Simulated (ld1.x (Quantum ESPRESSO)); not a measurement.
## iridium ultrasoft: all-electron and pseudo phase curves

| Quantity | Value |
| --- | --- |
| Element | Ir (Z = 77) |
| Generator | ld1.x (Quantum ESPRESSO) 7.5 |
| Type | ultrasoft |
| Functional | LDA (PZ) |
| Relativity | scalar-relativistic |
| Frozen core | [Kr] 4d10 4f14 |
| Valence charge | 17 |
| Reference configuration | 5s2 5p6 5d7 6s0 6p0 (charge +2) |
| Partial waves | 5s (bound): rcut 1.25, rcutus 1.35 bohr; 6s (bound, empty): rcut 1.25, rcutus 1.35 bohr; 5p (bound): rcut 1.45, rcutus 1.75 bohr; 6p (bound, empty): rcut 1.45, rcutus 1.75 bohr; 5d (bound): rcut 1.55, rcutus 1.85 bohr; 5d channel at 0.9 Ry: rcut 1.55, rcutus 1.85 bohr |
| Local potential | all-electron potential smoothed inside 1.15 bohr (lloc = -1) |
| Core correction | a·sin(br)/r model core inside 0.65 bohr |
| Augmentation charge | built from norm-conserving waves at rcut, not smoothed further |

The phase is arctan(r·u′/u) with u = r·R(r), unwrapped; energies in Ry, scanned from -11 to 5 Ry. A pole is an energy at which the radial function vanishes at the test radius. The pseudo phase is shifted by a multiple of π to meet the all-electron one at the reference energy, and phase errors are pseudo minus all-electron; the curves can meet again beyond the range given. Levels narrower than the energy grid can be missing from the lists of poles.

Task: For each channel, where are the poles, and over which energies does the pseudopotential scatter like the atom?

Result:

```csv
channel,radius (bohr),reference energy (Ry),"poles, all-electron","poles, pseudo",unbroken range about the reference energy with phases within 0.05 rad,phase error 1 Ry above the reference energy (rad)
s,1.99,-1.61,"-8.37, 4.99","-8.37, -5.94",not even at the reference energy,+1.101
p,1.99,-1.05,-4.90,"-4.88, -1.30",not even at the reference energy,+0.282
d,1.99,-1.82,-0.33,-0.29,below 2.1,+0.004
```

A Bessel basis up to 400 Ry misses an occupied level by 2.40 Ry, so cutoffs and ghosts were not judged. Its overlap operator is not positive definite in a basis up to 400 Ry (lowest eigenvalue p -0.11), so the file is unfit for use: the generalised eigenproblem breaks down once the basis is large enough, and its test numbers describe a broken file.

Phases in the s channel:

```
E (Ry)  all-electron  pseudo
-11.00         1.373   4.511
-10.76         1.367   4.505
-10.52         1.360   4.498
-10.28         1.353   4.489
-10.04         1.343   4.479
 -9.80         1.330   4.465
 -9.56         1.311   4.444
 -9.32         1.280   4.411
 -9.08         1.218   4.344
 -8.84         0.991   4.100
 -8.60        -1.094   2.042
 -8.36        -1.577   1.561
 -8.12        -1.665   1.467
 -7.88        -1.704   1.423
 -7.64        -1.727   1.393
 -7.40        -1.744   1.368
 -7.16        -1.757   1.340
 -6.92        -1.768   1.304
 -6.68        -1.779   1.241
 -6.44        -1.789   1.044
 -6.20        -1.799  -0.924
 -5.96        -1.809  -1.559
 -5.72        -1.820  -1.661
 -5.48        -1.831  -1.706
 -5.24        -1.842  -1.733
 -5.00        -1.855  -1.754
 -4.76        -1.868  -1.771
 -4.52        -1.883  -1.786
 -4.28        -1.900  -1.801
 -4.04        -1.918  -1.815
 -3.80        -1.939  -1.830
 -3.56        -1.963  -1.845
 -3.32        -1.991  -1.861
 -3.08        -2.024  -1.879
 -2.84        -2.063  -1.898
 -2.60        -2.110  -1.920
 -2.36        -2.169  -1.944
 -2.12        -2.242  -1.972
 -1.88        -2.337  -2.005
 -1.64        -2.460  -2.044
 -1.40        -2.621  -2.090
 -1.16        -2.830  -2.147
 -0.92        -3.085  -2.219
 -0.68        -3.361  -2.309
 -0.44        -3.622  -2.428
 -0.20        -3.840  -2.583
  0.04        -4.010  -2.784
  0.28        -4.139  -3.033
  0.52        -4.238  -3.309
  0.76        -4.314  -3.575
  1.00        -4.375  -3.801
  1.24        -4.425  -3.979
  1.48        -4.465  -4.114
  1.72        -4.500  -4.218
  1.96        -4.529  -4.298
  2.20        -4.553  -4.362
  2.44        -4.575  -4.413
  2.68        -4.595  -4.456
  2.92        -4.612  -4.491
  3.16        -4.627  -4.521
  3.40        -4.641  -4.547
  3.64        -4.654  -4.570
  3.88        -4.666  -4.590
  4.12        -4.677  -4.609
  4.36        -4.688  -4.625
  4.60        -4.697  -4.640
  4.84        -4.707  -4.654
```

The calculation behind this took 1.9 s (wall time) on one thread (processor not recorded).
